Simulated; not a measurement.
Basis sets compared for Al(NHMe2)Me3 (C5H16AlN). Total charge 0; singlet. Geometry PBE0-D4/def2-SVP. The program on 2 threads of AMD EPYC 7R13 on a shared host and a share (18 GiB) of an NVIDIA H100 80GB HBM3; times are rough, and most runs start from earlier orbitals.

```xyz
23

Al   -0.2707   -0.8600   -0.2123
N     0.1418    1.1892   -0.0962
C     1.5746    1.4791   -0.1762
C    -0.4934    1.8163    1.0643
H    -0.3068    1.5491   -0.9410
H     1.9878    1.0388   -1.0928
H     2.0822    1.0193    0.6834
H     1.7745    2.5642   -0.1666
H    -0.3267    2.9069    1.0836
H    -1.5717    1.6116    1.0477
H    -0.0757    1.3786    1.9817
C     0.5383   -1.5491    1.4652
H     0.4235   -2.6475    1.5036
H     0.0616   -1.1645    2.3842
H     1.6229   -1.3587    1.5523
C     0.6478   -1.3230   -1.9134
H     0.3805   -0.6583   -2.7557
H     0.3517   -2.3390   -2.2313
H     1.7498   -1.3363   -1.8438
C    -2.2563   -0.8168   -0.3102
H    -2.6456   -0.1308   -1.0854
H    -2.7522   -0.5512    0.6402
H    -2.6378   -1.8178   -0.5814
```

Binding counts from free atoms (Al doublet, N quartet, C triplet, H doublet) in the same basis, without a counterpoise term.

| level | functions | energy (Eh) | HOMO (eV) | LUMO (eV) | binding per atom (eV) | wall time |
| --- | --- | --- | --- | --- | --- | --- |
| HF/STO-3G | 55 | -489.1938 | -7.74 | 13.13 | 3.74 | 1 s |
| HF/6-31G | 99 | -494.9181 | -9.69 | 4.66 | 2.74 | 1.1 s |
| PBE-D4/def2-SVP | 182 | -496.6277 | -5.36 | 0.04 | 3.89 | 1.6 s |
| PBE0-D4/def2-SVP | 182 | -496.7084 | -6.68 | 0.92 | 3.85 | 1.4 s |

Problem. Estimate the rows for PBE-D4/def2-TZVP (with forces), PBE0-D4/def2-TZVP.

Solution. 
```csv
level,functions,energy (Eh),HOMO (eV),LUMO (eV),binding per atom (eV),wall time
PBE-D4/def2-TZVP (with forces),319,-496.9979,-5.50,-0.44,3.86,1.9 s
PBE0-D4/def2-TZVP,319,-497.0681,-6.77,0.39,3.82,1.9 s
```
